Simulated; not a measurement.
Reactions of CH₉AsSi₂ (`C[SiH]([SiH3])[AsH2]`).

Gas-phase electronic energies from the program, PBE0-D4/def2-TZVP geometries. CBS: MP2 limit from def2 TZ/QZ plus the TZ coupled-cluster correction, frozen cores. This one scheme is used for every species. def2 core potentials past Kr. For As, I, Mg outer-core shells are correlated without core-valence functions, which leaves a few kJ/mol of doubt a bond. Scalar relativity is left out up to krypton. Each species was taken in one conformer, which may not be the lowest.

**Question.** Order these by ΔE at CCSD(T)/CBS, lowest first. (An estimate is asked.)
A. `C[SiH]([SiH3])[AsH2]` + `OB(S)Cl` → `[SiH3]OB(S)Cl` + `C[SiH2][AsH2]`
B. `C[SiH]([SiH3])[AsH2]` + CH₃OH → `CO[SiH](C)[SiH3]` + `[AsH3]`
C. `C[SiH]([SiH3])[AsH2]` → `C[SiH2][AsH2]` + `[SiH2]`
D. `C[SiH]([SiH3])[AsH2]` + `OB(Cl)CF` → `FCB(Cl)O[SiH3]` + `C[SiH2][AsH2]`
E. `C[SiH]([SiH3])[AsH2]` + `[OH][Mg][SH]` → `[SiH3][O][Mg][SH]` + `C[SiH2][AsH2]`
F. `C[SiH]([SiH3])[AsH2]` + HI → `C[SiH]([SiH3])I` + `[AsH3]`
G. `C[SiH]([SiH3])[AsH2]` + H₂ → `C[SiH2][AsH2]` + SiH₄

**Answer.** E (-27.7 kcal/mol), D (-22.3 kcal/mol), A (-18.5 kcal/mol), F (-14.6 kcal/mol), B (-12.0 kcal/mol), G (-3.2 kcal/mol), C (+58.0 kcal/mol).

Largest T1 diagnostic: 0.014, for `[SiH2]`.

Wall times of runs on species here (2 to 15 atoms): PBE0-D4/def2-TZVP relaxation (16 runs), 0.15 to 38 s each on 2 to 4 threads, plus one NVIDIA H100 GPU for one of the runs; PBE0-D4/def2-TZVP vibrational analysis (12 runs), 0.15 s to 2.7 min each on 2 to 4 threads. They ran on various AMD EPYC and Arm Neoverse processors (where recorded). Some hosts and some GPUs were shared, and the program was a development build.
